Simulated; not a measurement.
Results of a calculation; reference values are marked as such.
Sr+, 37 electrons, occupied as [Ar] 3d10 4s2 4p5 5s1 5p1 (not the ground configuration). Level of theory: scalar-relativistic Kohn-Sham, PBE, spin-polarised, spherical densities, finite nucleus; open shells are filled with parallel spins first (spin-orbit coupling, left out, can overturn this in heavy ions); Fermi nuclear charge, rms radius 4.224 fm (a radial shooting solver on a logarithmic mesh with Libxc functionals).

X-ray form factor f0, the Fourier transform of the density (f0(0) = 37):

sin(theta)/lambda (1/angstrom),f0 (electrons)
0.05,36.041
0.1,33.935
0.15,31.735
0.2,29.703
0.25,27.760
0.3,25.893
0.4,22.583
0.5,19.913
0.6,17.670
0.8,13.845
1,10.801
1.25,8.237
1.5,6.769
2,5.313

Timing: the calculation behind this took 0.24 s of wall time on one thread (processor not recorded).
